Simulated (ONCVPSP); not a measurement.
# Scattering properties, ONCV potential for indium

indium (In), optimised norm-conserving Vanderbilt (ONCV), made with ONCVPSP 4.0.1 (LDA (Perdew-Wang 92), scalar-relativistic). Core [Kr], reference 4d10 5s2 5p1. Waves: 5s: rc 2.35 bohr, ncon 4, nbas 8, qcut 3.5 1/bohr, 2 projectors, debl 2.6 Ha; 5p: rc 3.15 bohr, ncon 5, nbas 10, qcut 3 1/bohr, 1 projector; 4d: rc 1.35 bohr, ncon 5, nbas 10, qcut 9.2 1/bohr, 2 projectors, debl 0.8 Ha. Local part: polynomial inside 1.30 bohr (lpopt 5, dvloc0 0 Ha). Core correction: none.

The phase is arctan(r·R′/R) of the radial function R(r), unwrapped; energies in Ha, scanned from -2 to 5 Ha. A pole is an energy at which the radial function vanishes at the test radius. The pseudo phase is shifted by a multiple of π to meet the all-electron one at the reference energy, and phase errors are pseudo minus all-electron; the curves can meet again beyond the range given. Levels narrower than the energy grid can be missing from the lists of poles. Where the grid stepped over a known ghost or core level, its pole and its step of π were put in at the level’s energy.

```tsv
channel	radius (bohr)	reference energy (Ha)	poles, all-electron	poles, pseudo	unbroken range about the reference energy with phases within 0.05 rad	phase error 1 Ha above the reference energy (rad)
s	2.39	-0.31	0.85	0.85	the whole range	-0.000
p	3.21	-0.10	0.44, 3.07	-0.68, 0.44, 2.81	-0.6 to 1.2	-0.002
d	1.37	-0.69	0.94	0.94	the whole range	-0.000
```

Note: ghosts flagged at negative energy: s at -83.0 eV, p at -18.6 eV; no localised positive-energy state flagged. A true bound ghost makes a file unfit for plane-wave use.

Phases in the d channel:

```json
{"E (Ha)": "-1.98", "all-electron": "0.329", "pseudo": "0.329"}
{"E (Ha)": "-1.62", "all-electron": "-0.154", "pseudo": "-0.154"}
{"E (Ha)": "-1.26", "all-electron": "-0.657", "pseudo": "-0.657"}
{"E (Ha)": "-0.90", "all-electron": "-1.004", "pseudo": "-1.004"}
{"E (Ha)": "-0.54", "all-electron": "-1.215", "pseudo": "-1.215"}
{"E (Ha)": "-0.18", "all-electron": "-1.349", "pseudo": "-1.349"}
{"E (Ha)": "0.18", "all-electron": "-1.441", "pseudo": "-1.441"}
{"E (Ha)": "0.54", "all-electron": "-1.510", "pseudo": "-1.510"}
{"E (Ha)": "0.90", "all-electron": "-1.565", "pseudo": "-1.565"}
{"E (Ha)": "1.26", "all-electron": "-1.612", "pseudo": "-1.612"}
{"E (Ha)": "1.62", "all-electron": "-1.655", "pseudo": "-1.655"}
{"E (Ha)": "1.98", "all-electron": "-1.695", "pseudo": "-1.695"}
{"E (Ha)": "2.34", "all-electron": "-1.737", "pseudo": "-1.737"}
{"E (Ha)": "2.70", "all-electron": "-1.781", "pseudo": "-1.781"}
{"E (Ha)": "3.06", "all-electron": "-1.830", "pseudo": "-1.830"}
{"E (Ha)": "3.42", "all-electron": "-1.889", "pseudo": "-1.889"}
{"E (Ha)": "3.78", "all-electron": "-1.962", "pseudo": "-1.963"}
{"E (Ha)": "4.14", "all-electron": "-2.060", "pseudo": "-2.061"}
{"E (Ha)": "4.50", "all-electron": "-2.198", "pseudo": "-2.199"}
{"E (Ha)": "4.86", "all-electron": "-2.404", "pseudo": "-2.407"}
```

Timing: the ONCVPSP run behind this took 3.8 s on one thread (processor not recorded).
